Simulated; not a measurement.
Q: Species: Cm2+. Configuration: [Rn] 5f8 (the NIST ground configuration). Method: scalar-relativistic Kohn-Sham, PBE, spin-unpolarised, spherical densities, finite nucleus; Fermi nuclear charge, rms radius 5.8153 fm; computed with a radial shooting solver on a logarithmic mesh with Libxc functionals. Some entries of the table are withheld. Estimate them.

| orbital | occ. | eigenvalue (eV) | <r> (bohr) | <1/r> (bohr^-1) |
|---|---|---|---|---|
| 1s | 2 | -128711.7 | 0.01280 | 132.6 |
| 2s | 2 | -24478.72 | 0.05371 | 31.29 |
| 2p | 6 | -20034.95 | 0.05065 | 25.51 |
| 3s | 2 | (1) | 0.1387 | 11.49 |
| 3p | 6 | -5053.136 | 0.1439 | 9.880 |
| 3d | 10 | -4058.917 | 0.1312 | 9.118 |
| 4s | 2 | -1647.666 | 0.2989 | 5.029 |
| 4p | 6 | -1249.116 | 0.3237 | 4.376 |
| 4d | 10 | -870.9734 | 0.3351 | 3.952 |
| 4f | 14 | (2) | 0.3275 | 3.613 |
| 5s | 2 | -382.1327 | 0.6136 | 2.301 |
| 5p | 6 | -256.3211 | 0.6929 | 1.972 |
| 5d | 10 | -130.0872 | 0.8064 | 1.647 |
| 6s | 2 | -66.3808 | 1.357 | 0.9735 |
| 6p | 6 | -37.1732 | (3) | 0.7580 |
| 5f | 8 | -16.8602 | 1.270 | 1.062 |

A: 
(1) 3s eigenvalue (eV): -6274.773
(2) 4f eigenvalue (eV): -478.9904
(3) 6p <r> (bohr): 1.700

Cost: the run behind this needed 0.19 s of wall time on one thread (processor not recorded).
